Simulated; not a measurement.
Coupled-cluster diagnostics for TiCp2(CO3) (C₁₁H₁₀O₃Ti).

Geometry of the singlet (r2SCAN-D4/def2-SVP):

| atom | x (Å) | y (Å) | z (Å) |
| --- | --- | --- | --- |
| Ti1 | 0.0848 | -0.1136 | 0.2358 |
| C2 | -0.2492 | -0.5942 | -2.1013 |
| C3 | -0.7553 | -1.6871 | -1.3553 |
| C4 | 0.3374 | -2.3042 | -0.6841 |
| C5 | 1.5080 | -1.5766 | -0.9905 |
| C6 | 1.1462 | -0.5018 | -1.8522 |
| H7 | -0.8331 | 0.0769 | -2.7308 |
| H8 | -1.7997 | -1.9982 | -1.2928 |
| H9 | 0.2648 | -3.1406 | 0.0098 |
| H10 | 2.4988 | -1.7561 | -0.5749 |
| H11 | 1.8246 | 0.2505 | -2.2584 |
| C12 | -0.3495 | 2.0602 | -0.6388 |
| C13 | 0.3853 | 2.2391 | 0.5589 |
| C14 | -0.4096 | 1.7724 | 1.6369 |
| C15 | -1.6324 | 1.2967 | 1.1096 |
| C16 | -1.5985 | 1.4637 | -0.3004 |
| H17 | -0.0115 | 2.3196 | -1.6420 |
| H18 | 1.4066 | 2.6135 | 0.6413 |
| H19 | -0.0955 | 1.7103 | 2.6789 |
| H20 | -2.4251 | 0.8150 | 1.6825 |
| H21 | -2.3920 | 1.1910 | -0.9965 |
| O22 | -0.4167 | -1.2150 | 1.7429 |
| C23 | 0.8018 | -1.0720 | 2.2959 |
| O24 | 1.1633 | -1.5537 | 3.3383 |
| O25 | 1.5465 | -0.2959 | 1.4871 |

Correlated methods freeze 19 core orbitals; core or outer-core shells of Ti are correlated, in sets that lack core-valence functions.

(1) Estimate the CCSD(T) correlation energy, the shares of MP2 and (T), T1 and the reference's ⟨S²⟩ for: charge 0, singlet, own geometry in def2-SVP; and the rough time on 2 threads of AMD EPYC 7R13 on a shared host and a share (18 GiB) of an NVIDIA H100 80GB HBM3.

Results:

(1) 
| state | basis | correlation (eV) | MP2 share (%) | (T) share (%) | T1 | ⟨S²⟩ (pure) | wall time |
| --- | --- | --- | --- | --- | --- | --- | --- |
| charge 0, singlet, own geometry | def2-SVP | -68.468 | 94.6 | 4.9 | 0.018 | 0.00 (0.00) | 47 s |
Customary marks for T1 are 0.02 (closed shells), 0.045 (open shells) and about 0.05 (3d metals). T1 stays under 0.02 throughout.
